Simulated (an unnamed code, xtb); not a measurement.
One start relaxed at several levels (xtb for GFN2-xTB, else the unnamed code in def2-TZVP with def2 ECPs; the unnamed code runs restricted): Pb2Cl4, start arrangement: direct bond, ends eclipsed.

```xyz
6

Pb    -0.4512    -0.9564    -1.0067
Pb     0.4512     0.9564     1.0067
Cl    -0.9477    -0.1886    -3.3119
Cl    -0.7210    -3.3487    -0.4114
Cl     0.7210     3.3487     0.4114
Cl     0.9477     0.1886     3.3119
```
Charge 0, spin multiplicity 1.

Bonds are judged by distance (1.2 times the sum of covalent radii, 1.32 for bridging hydrogen, 1.5 where pieces are held stiffly; atoms across a flat four-ring of two O, N, S or halogen bridges, and doubly bridged s-block atoms, are not joined).

| level | first stationary point | lowering from it (kcal/mol) | final structure | point group | Cl–Pb bonds (Å) | lowest mode (cm⁻¹) | rough cost (core-s, shared machine) |
|---|---|---|---|---|---|---|---|
| GFN2-xTB | no bound minimum reached, the pieces drift apart | 0.0 | separated Cl2Pb + Cl2Pb (closest contact Pb···Pb 9.8 Å) | D2h | 2.481 | - | - |
| PBE0-D3(BJ) | no bound minimum reached, the pieces drift apart | 0.0 | separated Cl2Pb + Cl2Pb (closest contact Pb···Pb 11.7 Å) | D2h | 2.454 | - | 400 |

Spin–orbit coupling is left out, which matters for heavy atoms. Distances between the pieces and their soft modes are only loosely converged.
GFN2-xTB: Another start of this set ends 38.4 kcal/mol lower at this level (three-dimensional, 6 bonds (2 Cl with 1 neighbour, 2 Cl with 2 neighbours, 2 Pb with 3 neighbours); C2v).
PBE0-D3(BJ): Another start of this set ends 34.1 kcal/mol lower at this level (three-dimensional, 6 bonds (2 Cl with 1 neighbour, 2 Cl with 2 neighbours, 2 Pb with 3 neighbours); Cs).
